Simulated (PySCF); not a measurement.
C7H8.
SMILES with atom numbers: `[CH:1]#[C:2][C@@H:3]1[CH2:4][C@@H:5]2[CH2:6][C@H:7]12` (hydrogens: H8 on C1; H9 on C3; H10, H11 on C4; H12 on C5; H13, H14 on C6; H15 on C7)

Linear response at CAM-B3LYP/def2-SVPD (PySCF, frozen core in the response, non-relativistic). Geometry: PBE0-D3(BJ)/def2-SVP; no solvent, vibrations or thermal averaging.

Static isotropic polarisability: 74.81 au (11.09 Å³), principal values 63.6, 68.7, 92.2 au.

Task: What is the polarisability at 1064 nm and at the sodium D line?

Result: 75.41 au at 1064 nm (+0.8 %), 76.81 au at 589.3 nm (+2.7 %). The rise at 589.3 nm is 3.35 times that at 1064 nm; a pure ω² law gives 3.26. The lowest singlet lies at 194 nm, shorter than both wavelengths.

Task: What is the isotropic C6 coefficient between two such molecules, C6 = (3/π)∫α(iω)² dω?

Result: 2327 au (Eh·bohr⁶) by a ten-point quadrature over imaginary frequencies, which is 1390 eV·Å⁶ or 134 J·nm⁶/mol.

Task: Which effective excitation energy ω̄ makes London's formula C6 = (3/4)α²ω̄ exact here?

Result: ω̄ = 4·C6/(3α²) = 0.554 Eh = 15.1 eV. A one-pole form α(ω) = α/(1 − ω²/ω̄²) fitted to the 1064 nm value gives 13.1 eV.

Task: The lowest 6 singlets have (eV, f): 6.39, 0.000; 6.64, 0.004; 6.65, 0.001; 7.43, 0.009; 7.56, 0.054; 7.59, 0.030. What share of the static polarisability do they carry in the sum over states α = Σ f/ω²?

Result: 1.29 au, 1.7 % of α; the largest term, 0.69 au, is that of the state at 7.56 eV. Their oscillator strengths add up to 0.10. Higher states carry the rest.

Task: What molar refraction at the D line follows from R = (4π/3)·N_A·α′, with α′ the polarisability volume?

Result: α′ = 11.38 Å³ gives R = 28.71 cm³/mol, for isolated, non-vibrating species.

Task: How anisotropic is the static polarisability, by Δα² = ½[(α1 − α2)² + (α2 − α3)² + (α3 − α1)²]?

Result: Δα = 26.5 au, or 0.35 of the isotropic value.

Task: How many electrons N does the Slater–Kirkwood formula C6 = (3/4)·√N·α^(3/2) need to give this C6?

Result: N = (4·C6/3)²/α³ = 23.0; the species has 50 electrons in all.

Task: What n − 1 at the D line would an ideal gas of it have at 273.15 K and 1 atm (2.6868 × 10¹⁹ cm⁻³), by n − 1 = 2π·N·α′?

Result: 19.22 × 10⁻⁴, a formal value whether or not that pressure can be reached.

Run time: the TDDFT CAM-B3LYP/def2-SVPD run behind this (15 atoms in its input) needed 85 s on one thread (processor not recorded).
